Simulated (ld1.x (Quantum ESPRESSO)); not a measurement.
**Building the PAW potential for oxygen (LDA (PZ), non-relativistic).**

```
Element                 : O (Z = 8)
Generator               : ld1.x (Quantum ESPRESSO) 7.5
Type                    : PAW
Functional              : LDA (PZ)
Relativity              : non-relativistic
Frozen core             : [He]
Valence charge          : 6
Reference configuration : 2s1.75 2p4.25
Partial waves           : 2s (bound): rcut 0.80, rcutus 0.90 bohr; 2s channel at 2.6 Ry: rcut 0.80, rcutus 0.90 bohr; 2p (bound): rcut 0.85, rcutus 1.15 bohr; 2p channel at 1.15 Ry: rcut 0.85, rcutus 1.15 bohr; 3d channel at 6.71 Ry: rcut 1.00, rcutus 1.20 bohr; 3d channel at 2.5 Ry: rcut 1.00, rcutus 1.20 bohr
Local potential         : all-electron potential smoothed inside 0.85 bohr (lloc = -2)
Core correction         : a·sin(br)/r model core inside 0.55 bohr
Augmentation charge     : BESSEL, radius 0.70 bohr
```

All-electron outer shells of the reference configuration (LDA (PZ), non-relativistic, ld1.x):

```tsv
shell	level (eV)	outermost node (bohr)	outermost maximum (bohr)
2s	-23.82	0.28	0.88
2p	-9.31	–	0.82
```

(1) Estimate the cutoffs (Ry, on a coarse ladder) from which the occupation-weighted sum of valence levels, in a spherical-Bessel basis at the reference potential, stays within 10 and 1 mRy of its value at 400 Ry.

(2) What does a ghost test show?

(3) Is the overlap operator S = 1 + Σ q|β⟩⟨β| positive definite (Bessel basis up to 400 Ry)?

(4) Which valence shell sets the plane-wave cutoff?

Results:

(1) 50 Ry and 90 Ry.

(2) No extra level below or beside the all-electron valence levels (s, p, d, f tested).

(3) Yes: its lowest eigenvalue is 0.55 (s channel).

(4) 2p: its level needs 55 Ry to come within 1 mRy, against 30 Ry for 2s.

Its largest configuration-test error is -3.8 meV (2s2 2p2). Test run stopped at test 6 of 9 (negative rho).

The calculation behind this took 1 s on one thread (processor not recorded).
